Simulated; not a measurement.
A set of 12 reactions (ligand exchange), with CCSD(T)/CBS values in kJ/mol:

| reaction | ΔE |
| --- | --- |
| `[F][Cd][N]([SiH3])[SiH3]` + CH₃OH → `C[O][Cd][F]` + `[SiH3]N[SiH3]` | 23.6 |
| `O[SiH](F)O[SiH2]F` + `N[SiH3]` → `O[SiH](F)N[SiH3]` + `O[SiH2]F` | 51.6 |
| `CO[SiH]1[CH2][Al]1[F]` + HCl → `[F][Al]1[CH2][SiH]1Cl` + CH₃OH | -7.9 |
| `N[SiH2]C(F)S` + H–F → `F[SiH2]C(F)S` + NH₃ | -74.8 |
| `C=N[SiH2][SeH]` + HBr → `C=N[SiH2]Br` + H₂Se | -23.1 |
| `[SiH3]O[CH2][SnH3]` + H₂Se → `[SeH][SnH3]` + `CO[SiH3]` | -113.0 |
| `[SiH3]O[CH2][SnH3]` + `C[O][Al]([OH])[F]` → `C[O][Al]([F])[O][SiH3]` + `O[CH2][SnH3]` | -19.2 |
| `C[O][Zr]([Cl])([Cl])[Cl]` + `CC(C)N` → `CC(C)[NH][Zr]([Cl])([Cl])[Cl]` + CH₃OH | 68.7 |
| `C[SiH](O)[AlH][OH]` + H₂S → `C[SiH](O)S` + `[OH][AlH2]` | -89.2 |
| `C[Si](N)([SiH3])Cl` + `N=C(O)F` → `O/C(F)=N/[SiH3]` + `C[SiH](N)Cl` | -52.8 |
| `[SiH3][GaH][CH]=S` + `BS` → `B[S][GaH][SiH3]` + `C=S` | -75.8 |
| `C=C[SiH2]BC` + CH₃NH₂ → `C=C[SiH2]NC` + `BC` | -67.9 |

Gas-phase electronic energies from the program, PBE0-D4/def2-TZVP geometries. CBS: MP2 limit from def2 TZ/QZ plus the TZ coupled-cluster correction, frozen cores. This one scheme is used for every species. Functionals use def2-TZVPP. B3LYP here is the variant with VWN-RPA as its local correlation; programs differ in this. Elements past krypton have def2 core potentials. For Br, Cd, Ga, Se, Sn, Zr outer-core shells are correlated without core-valence functions, which leaves a few kJ/mol of doubt a bond. Scalar relativity is left out up to krypton. One conformer a species, not always the lowest. Close contacts that the SMILES don't draw, and that count in the energies: S···Ga 2.59 Å in `[SiH3][GaH][CH]=S`.

(1) Give the mean, mean absolute and largest difference (level minus CCSD(T)/CBS, kJ/mol) for: PBE-D4, r2SCAN-D4, B3LYP-D4, ωB97X-V, r2SCAN, PBE0, HF/def2-TZVPP, MP2/def2-TZVPP, CCSD/def2-TZVPP, CCSD(T)/def2-TZVPP, MP2/def2-QZVPP, SCS-MP2/def2-QZVPP, HF/CBS(def2), MP2/CBS(def2). (An estimate is asked.)

The largest T1 diagnostic in the set is 0.018, for `[SiH3][GaH][CH]=S` (customary mark 0.02).

CCSD(T)/CBS is a level of theory with its own doubt, and the functionals carry their triple-zeta basis error, so these figures describe this set and don't rank the functionals.

Answers

(1) Computed: 
| level | mean | mean absolute | largest |
| --- | --- | --- | --- |
| PBE-D4 | 4.1 | 7.7 | 18.4 |
| r2SCAN-D4 | 0.1 | 3.3 | -8.0 |
| B3LYP-D4 | -0.2 | 2.6 | -8.2 |
| ωB97X-V | -0.3 | 2.1 | 7.7 |
| r2SCAN | -0.1 | 3.8 | -9.1 |
| PBE0 | 1.3 | 5.2 | 10.7 |
| HF/def2-TZVPP | -7.5 | 14.1 | 24.7 |
| MP2/def2-TZVPP | -1.4 | 3.9 | -9.4 |
| CCSD/def2-TZVPP | 0.2 | 2.8 | 4.3 |
| CCSD(T)/def2-TZVPP | 1.3 | 1.7 | 7.0 |
| MP2/def2-QZVPP | -2.2 | 3.8 | -10.7 |
| SCS-MP2/def2-QZVPP | -2.9 | 4.2 | -11.5 |
| HF/CBS(def2) | -7.8 | 15.1 | 25.9 |
| MP2/CBS(def2) | -2.6 | 4.3 | -11.5 |

Wall times of runs on species here (2 to 16 atoms): PBE-D4/def2-TZVPP single point (44 runs), 0.2 to 8.5 s each on 2 to 4 threads, plus one NVIDIA H100 GPU for 2 of the runs; B3LYP-D4/def2-TZVPP single point (44 runs), 0.25 to 12 s each on 2 to 4 threads, plus one NVIDIA H100 GPU for 2 of the runs; MP2/def2-QZVPP single point (30 runs), 3.4 to 42 s each on 2 to 4 threads, plus one NVIDIA H100 GPU for 3 of the runs; PBE0-D4/def2-TZVP vibrational analysis (41 runs), 1.2 s to 4.8 min each on 2 to 4 threads, plus one NVIDIA H100 GPU for 3 of the runs. They ran on various AMD EPYC, Arm Neoverse and Intel Xeon processors (where recorded). Some hosts and some GPUs were shared with other jobs. The program was a development build.
